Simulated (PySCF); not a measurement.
Gas-phase reaction: 3 TaCl3NH + NH3 + 3 Cl ⇌ 3 TaCl4NH2 + N. Level: PBE0/def2-TZVP; standard pressure 1 bar.

Energies from PySCF, thermal terms from the rigid-rotor harmonic-oscillator model, ideal gas at 1 bar. Open shells (unrestricted): Cl (multiplicity 2, electronic degeneracy 6), N (multiplicity 4); the rest are closed-shell singlets. Spin-orbit splitting is ignored; it lowers the true energy and changes the entropy of Cl. Ta: scalar-relativistic def2 core potential, no spin-orbit coupling. TaCl3NH, TaCl4NH2: computed as isolated molecules; such fragments, hydroxides, amides, oligomers or adducts are transient or little studied in the gas. The harmonic model lacks anharmonicity and excited electronic states, which grow with temperature; levels with a mode under 35 cm⁻¹ are left out. Soft modes under 120 cm⁻¹ make the harmonic entropy rough for TaCl3NH, TaCl4NH2.

```csv
T (K),1000/T (1/K),log10 K
800,1.2500,10.21
1000,1.0000,4.10
1200,0.8333,?
1400,0.7143,-2.78
1600,0.6250,-4.90
1800,0.5556,-6.52
```

Task: Fit log10 K = a + b·(1000/T) to the five rows, get the mean ΔH° and ΔS°, and predict log10 K at 1200 K.

Result: Means: 1000/T = 0.8290, log10 K = 0.022. Sums of products about the means: Sxy = 8.10055, Sxx = 0.336002, so b = Sxy/Sxx = 24.11 and a = 0.022 − (24.11)×0.8290 = -19.96.
ΔH° = −R ln 10 × 1000 K × b = −19.145 × (24.11) = -462 kJ; ΔS° = R ln 10 × a = -382 J/K. The run's own values go from -470 kJ and -392 J/K at 800 K to -446 kJ and -372 J/K at 1800 K.
Prediction at 1200 K: -19.96 + (24.11)×0.8333 = 0.13. The computed value is 0.07, 0.06 from the line.
For scale, ΔH°(298 K) is -481 kJ at this level, -507 kJ at ωB97M-V/def2-TZVP†, and runs from -620 to -370 kJ over the 16 levels computed († marks an energy on the PBE0/def2-TZVP geometry).
